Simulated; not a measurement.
A set of 12 reactions (substitution), with CCSD(T)/CBS values in kJ/mol:

```tsv
reaction	ΔE
`CSC(O)[SiH3]` + H₂S → `OC([SiH3])S` + CH₃SH	15.6
`OCCCO` + `BS` → `BSCO` + `CCO`	2.3
`CCCCC(C)C` + `C[NH][ZnH]` → `C[N](C)[ZnH]` + `CCCC(C)C`	32.2
`CB1O[SiH2]1` + `NBCN` → `CNBCN` + `B1O[SiH2]1`	88.9
`COC1=CC1` + `O[SiH3]` → `[SiH3]OC1=CC1` + CH₃OH	20.1
`[SiH3]/C=C/C[SiH3]` + HCl → `[SiH3]C/C=C/Cl` + SiH₄	60.9
`C=C(CC)CC` + HCl → `C=C(Cl)CC` + `CC`	17.7
`C[NH][InH][OH]` + `CCS` → `CCSC` + `[NH2][InH][OH]`	-39.8
`[SiH3]/C=C/C[SiH3]` + H–F → `F/C=C/[SiH3]` + `C[SiH3]`	38.1
`[AlH2][O]CS[SiH3]` + CH₃OH → `COCS[SiH3]` + `[OH][AlH2]`	-5.2
`C=C(C)CS` + H–F → `FCS` + `C=CC`	66.9
`OCSP` + `C=N` → `C=NCO` + `PS`	-3.5
```

Program: an electronic-structure code. Geometries: PBE0-D4/def2-TZVP. ΔE: electronic, gas phase. CCSD(T)/CBS is the MP2 limit (def2-TZVPP, def2-QZVPP) plus CCSD(T) − MP2 in def2-TZVPP, frozen cores. This one scheme is used for every species. Double bonds are as drawn, so ΔE can hold a change between cis and trans. Functionals use def2-TZVPP. def2 core potentials past Kr. For In outer-core shells are correlated without core-valence functions, which leaves a few kJ/mol of doubt a bond. Scalar relativity is left out up to krypton. One conformer a species, not always the lowest. Close contacts that the SMILES don't draw, and that count in the energies: S···Al 2.50 Å in `[AlH2][O]CS[SiH3]`.

**Question.** Give the mean, mean absolute and largest difference (level minus CCSD(T)/CBS, kJ/mol) for: PBE-D4, r2SCAN-D4, ωB97X-V, PBE, PBE0, MP2/def2-TZVPP, SCS-MP2/def2-TZVPP, CCSD(T)/def2-TZVPP, HF/def2-QZVPP, MP2/def2-QZVPP, SCS-MP2/def2-QZVPP, HF/CBS(def2), MP2/CBS(def2), CCSD/CBS(def2). (Estimate.)

**Answer.** Computed: 
```tsv
level	mean	mean absolute	largest
PBE-D4	-4.2	6.7	-14.8
r2SCAN-D4	-3.9	6.4	-19.4
ωB97X-V	-4.2	4.9	-18.5
PBE	-6.7	8.5	-23.0
PBE0	-4.3	6.3	-17.0
MP2/def2-TZVPP	1.2	2.8	10.6
SCS-MP2/def2-TZVPP	-1.7	2.5	-5.3
CCSD(T)/def2-TZVPP	-0.8	2.3	-4.7
HF/def2-QZVPP	-7.4	10.4	-33.5
MP2/def2-QZVPP	1.7	3.2	12.6
SCS-MP2/def2-QZVPP	-1.2	1.4	-4.2
HF/CBS(def2)	-7.4	10.4	-33.5
MP2/CBS(def2)	2.0	3.9	14.2
CCSD/CBS(def2)	-0.5	1.7	-3.6
```

The largest T1 diagnostic in the set is 0.017, for `B1O[SiH2]1` (customary mark 0.02).

CCSD(T)/CBS is a level of theory with its own doubt, and the functionals carry their triple-zeta basis error, so these figures describe this set and don't rank the functionals.

Wall times of runs on species here (2 to 23 atoms): PBE-D4/def2-TZVPP single point (44 runs), 0.2 to 8.5 s each on 2 to 4 threads, plus one NVIDIA H100 GPU for 3 of the runs; wB97X-V/def2-TZVPP single point (44 runs), 0.4 to 16 s each on 2 to 4 threads, plus one NVIDIA H100 GPU for 3 of the runs; PBE0-D4/def2-TZVP relaxation (44 runs), 0.6 s to 1.8 min each on 2 to 4 threads, plus one NVIDIA H100 GPU for 3 of the runs; CCSD(T)/def2-TZVPP single point (42 runs), 0.25 s to 20 min each on 2 to 4 threads, plus one NVIDIA H100 GPU for 4 of the runs. They ran on various AMD EPYC, Arm Neoverse and Intel Xeon processors (where recorded). Some hosts and some GPUs were shared with other jobs. The program was a development build.
